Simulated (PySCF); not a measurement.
The PySCF input:
```python
from pyscf import gto, scf, dft

mol = gto.Mole()
mol.atom = '''
    O    -0.004073    0.072020    1.177792
    C     0.015234    1.111495    0.364397
    C    -0.017204   -1.024409    0.385746
    C     0.015903    0.776725   -0.944358
    C    -0.005819   -0.651630   -0.923541
    H    -0.033807   -1.981462    0.866997
    H     0.029378    1.419638   -1.797265
    H    -0.011668   -1.287424   -1.785535
'''
mol.basis = 'sto-3g'
mol.charge = 0
mol.spin = 1
mol.verbose = 4
mol.build()

mf = dft.UKS(mol)
mf.xc = 'pbe0'
mf.kernel()
```

Q: What number of basis functions does PBE0/STO-3G (PySCF) give?

A: 28

Q: Estimate the <S^2> that PBE0/STO-3G returns for this input.

A: 0.764

Q: Predict the Mulliken (on the basis functions themselves) charges in atom order from PBE0/STO-3G.

A: O1 -0.14, C2 0.11, C3 -0.01, C4 -0.15, C5 -0.12, H6 0.11, H7 0.10, H8 0.10

Q: Give the total energy at the level PBE0/STO-3G.

A: -226.1639 Eh

These values belong to the state on which the SCF converged, which isn't shown to be the lowest.
